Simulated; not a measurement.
Values are calculated unless marked as measured or tabulated.
All-electron atom: Br I in [Ar] 3d10 4s2 4p5.

Code: a radial shooting solver on a logarithmic mesh with Libxc functionals. Model: scalar-relativistic Kohn-Sham, exchange-only r2SCAN, spin-polarised, spherical densities, finite nucleus; open shells are filled with parallel spins first; meta-GGA in the generalised Kohn-Sham scheme; Fermi nuclear charge, rms radius 4.1629 fm.

Energy parts (Ry):
total: -5210.27261
kinetic: 5326.19843
electron-nucleus: -12569.70858
Hartree: 2214.74886
exchange: -181.51132

Orbitals (lengths in bohr, moments of r in powers of bohr; r(max) is where P^2 peaks; r(90%) holds 90 % of the orbital's charge):
[
 {"orbital": "1s up", "occ.": "1", "eigenvalue (Ry)": "-981.4274", "r(max)": "0.02792", "r(90%)": "0.0765", "<1/r>": "35.65", "<r>": "0.04275"},
 {"orbital": "1s down", "occ.": "1", "eigenvalue (Ry)": "-981.4206", "r(max)": "0.02792", "r(90%)": "0.0765", "<1/r>": "35.65", "<r>": "0.04275"},
 {"orbital": "2s up", "occ.": "1", "eigenvalue (Ry)": "-128.3859", "r(max)": "0.1591", "r(90%)": "0.293", "<1/r>": "7.915", "<r>": "0.1893"},
 {"orbital": "2s down", "occ.": "1", "eigenvalue (Ry)": "-128.3848", "r(max)": "0.1591", "r(90%)": "0.293", "<1/r>": "7.915", "<r>": "0.1893"},
 {"orbital": "2p up", "occ.": "3", "eigenvalue (Ry)": "-113.0569", "r(max)": "0.1275", "r(90%)": "0.270", "<1/r>": "7.730", "<r>": "0.1654"},
 {"orbital": "2p down", "occ.": "3", "eigenvalue (Ry)": "-113.0519", "r(max)": "0.1275", "r(90%)": "0.270", "<1/r>": "7.729", "<r>": "0.1654"},
 {"orbital": "3s up", "occ.": "1", "eigenvalue (Ry)": "-17.93039", "r(max)": "0.4833", "r(90%)": "0.818", "<1/r>": "2.600", "<r>": "0.5500"},
 {"orbital": "3s down", "occ.": "1", "eigenvalue (Ry)": "-17.92406", "r(max)": "0.4833", "r(90%)": "0.818", "<1/r>": "2.599", "<r>": "0.5501"},
 {"orbital": "3p up", "occ.": "3", "eigenvalue (Ry)": "-13.01389", "r(max)": "0.4810", "r(90%)": "0.859", "<1/r>": "2.442", "<r>": "0.5633"},
 {"orbital": "3p down", "occ.": "3", "eigenvalue (Ry)": "-13.00620", "r(max)": "0.4811", "r(90%)": "0.859", "<1/r>": "2.442", "<r>": "0.5631"},
 {"orbital": "3d up", "occ.": "5", "eigenvalue (Ry)": "-4.92037", "r(max)": "0.4331", "r(90%)": "0.972", "<1/r>": "2.150", "<r>": "0.5908"},
 {"orbital": "3d down", "occ.": "5", "eigenvalue (Ry)": "-4.90925", "r(max)": "0.4331", "r(90%)": "0.969", "<1/r>": "2.152", "<r>": "0.5896"},
 {"orbital": "4s up", "occ.": "1", "eigenvalue (Ry)": "-1.52568", "r(max)": "1.428", "r(90%)": "2.54", "<1/r>": "0.7806", "<r>": "1.696"},
 {"orbital": "4s down", "occ.": "1", "eigenvalue (Ry)": "-1.43264", "r(max)": "1.426", "r(90%)": "2.55", "<1/r>": "0.7797", "<r>": "1.701"},
 {"orbital": "4p up", "occ.": "3", "eigenvalue (Ry)": "-0.58149", "r(max)": "1.670", "r(90%)": "3.22", "<1/r>": "0.6296", "<r>": "2.090"},
 {"orbital": "4p down", "occ.": "2", "eigenvalue (Ry)": "-0.49568", "r(max)": "1.671", "r(90%)": "3.31", "<1/r>": "0.6218", "<r>": "2.128"}
]

The highest occupied level is 4p down at -6.744 eV. Summed over all electrons, <r^2> = 40.29 bohr^2, which gives a Langevin (diamagnetic) susceptibility term of -31.9 x 10^-6 cm^3/mol. The density falls to 0.001 e/bohr^3 at r = 4.16 bohr. The spin density at the nucleus is 0.0325 e/bohr^3 (1s -0.1778, 2s 0.0982, 3s 0.1766, 4s -0.0645).

Run time: the run behind this took 0.13 s (wall time) on one thread (processor not recorded).
